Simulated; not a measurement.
The same hydrogen abstraction along the group B, Al, Ga, In.

Calculated with an electronic-structure code (gas phase, PBE0-D4/def2-TZVP geometries, no zero-point term in ΔE). CCSD(T)/CBS adds triple-zeta CCSD(T) − MP2 to the extrapolated MP2 energy (def2 sets, frozen cores). This one scheme is used for every species. DFT in def2-TZVPP. No spin–orbit coupling; open shells (•) take unrestricted orbitals. def2 core potentials past Kr. For Ga, In outer-core shells are correlated without core-valence functions, which leaves a few kJ/mol of doubt a bond. Scalar relativity is left out up to krypton. One conformer a species, not always the lowest.

| reaction | CCSD(T)/CBS(def2) (eV) |
| --- | --- |
| `SBS` + `F[C](F)F`• → `S[B]S`• + trifluoromethane | -0.18 |
| `[SH][AlH][SH]` + `F[C](F)F`• → `[SH][Al][SH]`• + trifluoromethane | -1.14 |
| `[SH][GaH][SH]` + `F[C](F)F`• → `[SH][Ga][SH]`• + trifluoromethane | -1.26 |
| `[SH][InH][SH]` + `F[C](F)F`• → `[SH][In][SH]`• + trifluoromethane | ? |

**Question.** Fill in the missing values. (Estimate.)

**Answer.** The program gave: `[SH][InH][SH]` + `F[C](F)F`• → `[SH][In][SH]`• + trifluoromethane: -1.77 eV.

Largest T1 diagnostic: 0.018, for `[SH][In][SH]`•.

Wall times of runs on species here (4 to 6 atoms): PBE0-D4/def2-TZVPP single point (10 runs), 0.65 to 4.3 s each; PBE0-D4/def2-TZVP vibrational analysis (8 runs), 11 s to 2 min each. They ran on 2 to 4 threads of AMD EPYC 7R13 or Arm Neoverse V2 (where recorded). Some hosts were shared, so the times are rough. The program was a development build.
